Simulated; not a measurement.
The gradient vanishes at this geometry of H2S2Si (point group C2v).

```xyz
5

Si    -0.3971    -0.0018     0.0014
S      1.4165    -1.0801    -0.0774
S      1.4072     1.0929     0.0680
H     -1.2179     0.0775    -1.2365
H     -1.2088    -0.0885     1.2447
```
Charge 0, spin multiplicity 1.

Q: A frequency calculation with PBE-D3(BJ)/def2-TZVP, restricted follows. What does it show?

A: Minimum. Modes (cm⁻¹): 412, 454, 484, 579, 609, 660 (the lowest ones). The finite-difference Hessian keeps the D3 coordination weights fixed. Another start of this set ends 12.5 kcal/mol lower at this level (S=[SiH]S; Cs).
